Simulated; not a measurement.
Ideal-gas functions of C₂H₅AlO, SMILES `[CH2]1O[CH2][AlH]1` at 298.15 K and 1 bar, from a frequency run at PBE0-D4/def2-TZVP.

Molar mass 72.04 g/mol, point group C2v (symmetry number 2), electronic degeneracy 1, moments of inertia 49.668, 77.103, 120.479 u Å². Harmonic wavenumbers (cm⁻¹, unscaled): 77, 335, 468, 521, 526, 664, 691, 732, 903, 1017, 1166, 1174, 1204, 1204, 1449, 1471, 1901, 3015, 3023, 3056, 3058.

Use S(trans) = R[1.5 ln M + 2.5 ln T − 1.1517]; rotational temperatures θ = 24.2544 K / I; S(rot) = R[ln(√π/σ · √(T³/θAθBθC)) + 1.5]; for each mode x = 1.438777 ν̃/T, S = R[x/(eˣ − 1) − ln(1 − e⁻ˣ)] and H = RT x/(eˣ − 1); 1 cm⁻¹ = 0.0119627 kJ/mol; R = 8.31446 J/(mol·K).

By hand: the entropy, in J/(mol·K).

Translation 162.2. Rotation: θ = 0.4883, 0.3146, 0.2013 K, giving 97.0. Vibration, mode by mode: 16.59, 5.17, 3.11, 2.54, 2.49, 1.47, 1.33, 1.13, 0.58, 0.37, 0.20, 0.19, 0.17, 0.17, 0.06, 0.06, 0.01, 0.00, 0.00, 0.00, 0.00, in all 35.6. Electronic 0.0. Sum 294.8 J/(mol·K).

By hand: H − E and G − E in kJ/mol, counted from the electronic energy.

Zero-point energy ½ × 27655 × 0.0119627 = 165.4; thermal vibration 6.1; translation, rotation and pV give 4 RT = 9.9. H − E = 181.4 kJ/mol, and G − E = 181.4 − 298.15 × 294.8/1000 = 93.5 kJ/mol.

Vibration gives 12 % of the entropy, 16.6 J/(mol·K) of it from the mode under 150 cm⁻¹: soft modes count most, and the harmonic formula is weakest for them.

Wall times of runs on this molecule (9 atoms): PBE0-D4/def2-TZVP relaxation, 19 s; PBE0-D4/def2-TZVP vibrational analysis, 2.1 min. They ran on 2 threads of Arm Neoverse V1. The hosts were shared with other jobs. The program was a development build.
